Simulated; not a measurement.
Kinetic energies: the exact non-interacting value of the Kohn-Sham orbitals and orbital-free approximations, as 100 (|E| - |E exact|)/|E exact|, negative where the magnitude is too small. Species: No2+ [Rn] 5f14; As23+ [Ne]; Cs4+ [Kr] 4d10 5s2 5p3; Be [He] 2s2; Po4+ [Hg]. Method: non-relativistic Kohn-Sham, PBE, spin-polarised, spherical densities, point nucleus; computed with a radial shooting solver on a logarithmic mesh with Libxc functionals. Every spin shell is full or empty, so the densities are truly spherical. Functionals are evaluated on that one density, not self-consistently.

[
 {"functional": "exact (hartree)", "No2+": "32788.0", "As23+": "1903.71", "Cs4+": "7549.71", "Be": "14.5583", "Po4+": "20672.5"},
 {"functional": "Thomas-Fermi", "No2+": "-4.26", "As23+": "-6.28", "Cs4+": "-5.17", "Be": "-10.21", "Po4+": "-4.53"},
 {"functional": "von Weizsacker", "No2+": "-67.39", "As23+": "-42.68", "Cs4+": "-59.68", "Be": "-6.46", "Po4+": "-65.17"},
 {"functional": "TF + vW", "No2+": "+28.35", "As23+": "+51.03", "Cs4+": "+35.15", "Be": "+83.33", "Po4+": "+30.30"},
 {"functional": "TF + vW/9", "No2+": "-0.63", "As23+": "+0.08", "Cs4+": "-0.69", "Be": "+0.18", "Po4+": "-0.66"},
 {"functional": "TF + vW/5", "No2+": "+2.27", "As23+": "+5.18", "Cs4+": "+2.89", "Be": "+8.49", "Po4+": "+2.43"},
 {"functional": "LC94", "No2+": "+0.04", "As23+": "+0.73", "Cs4+": "+0.05", "Be": "+0.14", "Po4+": "+0.03"},
 {"functional": "APBEK", "No2+": "+0.06", "As23+": "+0.80", "Cs4+": "+0.09", "Be": "+0.14", "Po4+": "+0.06"},
 {"functional": "revAPBEK", "No2+": "+0.18", "As23+": "+1.13", "Cs4+": "+0.26", "Be": "+0.97", "Po4+": "+0.19"},
 {"functional": "Perdew 92", "No2+": "-0.63", "As23+": "+0.10", "Cs4+": "-0.68", "Be": "+0.20", "Po4+": "-0.66"},
 {"functional": "Thakkar", "No2+": "-0.84", "As23+": "+0.40", "Cs4+": "-0.62", "Be": "+0.38", "Po4+": "-0.78"},
 {"functional": "Pearson", "No2+": "-0.76", "As23+": "-0.88", "Cs4+": "-0.91", "Be": "-4.16", "Po4+": "-0.81"},
 {"functional": "LKT", "No2+": "+14.53", "As23+": "+29.48", "Cs4+": "+18.50", "Be": "+54.36", "Po4+": "+15.64"},
 {"functional": "PG1", "No2+": "+11.30", "As23+": "+24.11", "Cs4+": "+14.51", "Be": "+46.94", "Po4+": "+12.19"},
 {"functional": "DePristo-Kress", "No2+": "-0.19", "As23+": "+0.76", "Cs4+": "-0.13", "Be": "-1.34", "Po4+": "-0.19"},
 {"functional": "Ernzerhof", "No2+": "-0.45", "As23+": "+0.89", "Cs4+": "-0.43", "Be": "+2.29", "Po4+": "-0.46"}
]

Time and hardware: 5 timed runs behind this took 0.14 to 0.52 s of wall time each (median 0.32 s), on one thread (processor not recorded).
